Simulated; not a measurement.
Reactions of FGeH$_{7}$Si$_{2}$ (`[F][GeH2][SiH2][SiH3]`).

Calculated with an electronic-structure code (gas phase, PBE0-D4/def2-TZVP geometries, no zero-point term in ΔE). CBS: MP2 limit from def2 TZ/QZ plus the TZ coupled-cluster correction, frozen cores. This one scheme is used for every species. DFT in def2-TZVPP. B3LYP here is the variant with VWN-RPA as its local correlation; programs differ in this. For Ge, Se outer-core shells are correlated without core-valence functions, which leaves a few kJ/mol of doubt a bond. Scalar relativity is left out up to krypton. Each species was taken in one conformer, which may not be the lowest.

| reaction | HF/CBS(def2) (kJ/mol) | B3LYP-D4 (kJ/mol) | CCSD(T)/CBS(def2) (kJ/mol) |
| --- | --- | --- | --- |
| `[F][GeH2][SiH2][SiH3]` + CH₃NH₂ → `CN[SiH2][SiH3]` + `[F][GeH3]` | -33 | -18 | -17 |
| `[F][GeH2][SiH2][SiH3]` + `[GeH3][SiH2][GeH3]` → `[SiH3][SiH2][GeH2][GeH2][SiH2][GeH3]` + H–F | 56 | 5 | -7 |
| `[F][GeH2][SiH2][SiH3]` + `[NH2][GeH3]` → `[F][GeH2][NH][GeH3]` + `[SiH3][SiH3]` | -32 | -11 | -18 |
| `[F][GeH2][SiH2][SiH3]` + H₂S → `[F][GeH2][SH]` + `[SiH3][SiH3]` | -47 | -32 | -33 |
| `[F][GeH2][SiH2][SiH3]` + CH₄ → `C[SiH2][GeH2][F]` + SiH₄ | 4 | 16 | 15 |
| `[F][GeH2][SiH2][SiH3]` + `[NH2][GeH3]` → `[SiH3][SiH2][NH][GeH3]` + `[F][GeH3]` | -48 | -29 | -30 |
| `[F][GeH2][SiH2][SiH3]` → `F[SiH2][GeH2][SiH3]` | -84 | -81 | -88 |
| `[F][GeH2][SiH2][SiH3]` + `C[SiH2]O[SiH2]F` → `F[SiH2]O[SiH2][SiH3]` + `C[SiH2][GeH2][F]` | 23 | 21 | 23 |
| `[F][GeH2][SiH2][SiH3]` → `[F][GeH]` + `[SiH3][SiH3]` | 107 | 116 | 133 |
| `[F][GeH2][SiH2][SiH3]` + `N[SiH2][SeH]` → `N[SiH2][Se][SiH3]` + `[F][GeH2][SiH3]` | -64 | -54 | -59 |

Largest T1 diagnostic: 0.014, for `[F][GeH]`.

Wall times of runs on species here (2 to 20 atoms): PBE0-D4/def2-TZVPP single point (23 runs), 0.15 to 6 s each on 2 to 6 threads, plus one NVIDIA H100 GPU for one of the runs; PBE0-D4/def2-TZVP vibrational analysis (18 runs), 1.2 s to 4.7 min each on 2 to 4 threads, plus one NVIDIA H100 GPU for one of the runs. They ran on various AMD EPYC, Arm Neoverse and Intel Xeon processors (where recorded). Some hosts and some GPUs were shared, so the times are rough. The program was a development build.
